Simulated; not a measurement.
The numbers below are computed, except where a source is named.
Task: All-electron atom: the protactinium ion Pa+ in [Rn] 5f(5/2: 1, 7/2: 0) 6d(3/2: 1, 5/2: 0) 7s2 (not the ground configuration). Level of theory: Dirac Kohn-Sham, BLYP, spin-unpolarised, spherical densities, finite nucleus; Fermi nuclear charge, rms radius 5.6995 fm (a radial shooting solver on a logarithmic mesh with Libxc functionals).

Spin-orbit splittings of the eigenvalues, e(l+1/2) - e(l-1/2), with zeta = 2 splitting/(2l+1) and mean radii in bohr:

| shell | occ. | splitting (eV) | zeta (eV) | <r> j=l-1/2 | <r> j=l+1/2 |
|---|---|---|---|---|---|
| 2p | 6 | 3626 | 2417 | 0.04660 | 0.05669 |
| 3p | 6 | 832.9 | 555.2 | 0.1406 | 0.1588 |
| 3d | 10 | 170.0 | 68.01 | 0.1370 | 0.1424 |
| 4p | 6 | 215.9 | 143.9 | 0.3242 | 0.3605 |
| 4d | 10 | 39.84 | 15.94 | 0.3579 | 0.3688 |
| 4f | 14 | 10.27 | 2.934 | 0.3597 | 0.3651 |
| 5p | 6 | 50.39 | 33.60 | 0.7111 | 0.7900 |
| 5d | 10 | 7.467 | 2.987 | 0.8887 | 0.9168 |
| 5f | 1 | 0.7948 | 0.2271 | 1.449 | 1.486 |
| 6p | 6 | ? | ? | 1.663 | 1.884 |
| 6d | 1 | 0.6712 | 0.2685 | 2.740 | 2.860 |

Estimate the 6p splitting.

Result: 8.686 eV (zeta = 5.791 eV).

Run time: the calculation behind this took 0.22 s of wall time on one thread (processor not recorded).
